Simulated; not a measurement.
Reaction (formal exchange of groups at a B–S bond): `FBSCF` + `[SiH3][SiH3]` → `FB[SiH2][SiH3]` + `FCS`

Computed with an electronic-structure code on PBE0-D4/def2-TZVP structures; ΔE is electronic, products minus reactants. CCSD(T)/CBS adds triple-zeta CCSD(T) − MP2 to the extrapolated MP2 energy (def2 sets, frozen cores). DFT in def2-TZVPP. HSE06 is defined as in plane-wave codes. Each species was taken in one conformer, which may not be the lowest.

(1) Is it downhill or uphill in electronic energy at CCSD(T)/CBS, and by how much? (Estimate.)

(2) What do these levels give: BLYP-D4, r2SCAN0-D4, HSE06-D4, MP2/def2-TZVPP, SCS-MP2/def2-TZVPP, HF/CBS(def2)? (An estimate is asked.)

Largest T1 diagnostic among the species: 0.015.

Results:

(1) Computed: Uphill: ΔE = +24.3 kcal/mol.

(2) The program gave: BLYP-D4 24.1, r2SCAN0-D4 25.1, HSE06-D4 23.8, MP2/def2-TZVPP 26.1, SCS-MP2/def2-TZVPP 25.4, HF/CBS(def2) 24.7 kcal/mol.

From BLYP to BHLYP (50 % exact exchange), in def2-TZVPP and without D4, ΔE moves by +1.3 kcal/mol. Leaving LDA and LC-ωPBE aside and taking each functional with its dispersion term where it has one, the values, not all of them listed here, spread over 1.7 kcal/mol, from PBE-D4 to r2SCAN0-D4. LDA lies +1.6 kcal/mol from PBE without D4.

Wall times of runs on species here (6 to 10 atoms): HSE06-D4/def2-TZVPP single point, 1.6 s; PBE0-D4/def2-TZVPP single point (4 runs), 1.4 to 5.5 s each; r2SCAN0-D4/def2-TZVPP single point (4 runs), 2.4 to 9 s each; PBE0-D4/def2-TZVP vibrational analysis (4 runs), 20 s to 2.8 min each. They ran on 2 threads of Arm Neoverse V1 (where recorded). Some hosts were shared, and the program was a development build.
